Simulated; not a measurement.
The same substitution along the group F, Cl, Br.

Program: an electronic-structure code. Geometries: PBE0-D4/def2-TZVP. ΔE: electronic, gas phase. CBS: MP2 limit from def2 TZ/QZ plus the TZ coupled-cluster correction, frozen cores. Functionals use def2-TZVPP. For Br, Mg outer-core shells are correlated without core-valence functions, which leaves a few kJ/mol of doubt a bond. Scalar relativity is left out up to krypton. Each species was taken in one conformer, which may not be the lowest.

```csv
reaction,RPA@PBE/def2-TZVPP (eV),B97M-V (eV),MP2/CBS(def2) (eV)
`C[O][Mg][F]` + `O[SiH]([SiH3])S` → `CO[SiH]([SiH3])S` + `[OH][Mg][F]`,-0.11,-0.11,-0.14
`C[O][Mg][Cl]` + `O[SiH]([SiH3])S` → `CO[SiH]([SiH3])S` + `[OH][Mg][Cl]`,-0.11,-0.11,-0.13
`C[O][Mg][Br]` + `O[SiH]([SiH3])S` → `CO[SiH]([SiH3])S` + `[OH][Mg][Br]`,-0.11,-0.10,-0.13
```

Task: Give the CCSD(T)/CBS values in the same order. (Estimate.)

Result: Computed: -0.12, -0.12, -0.11 eV.

Largest T1 diagnostic: 0.012, for `O[SiH]([SiH3])S`.

Wall-clock times of runs on species here: PBE0-D4/def2-TZVP vibrational analysis (8 runs), 8 s to 10 min each. They ran on 2 to 4 threads of various AMD EPYC, Arm Neoverse and Intel Xeon processors (where recorded). Some shared hosts; development build.
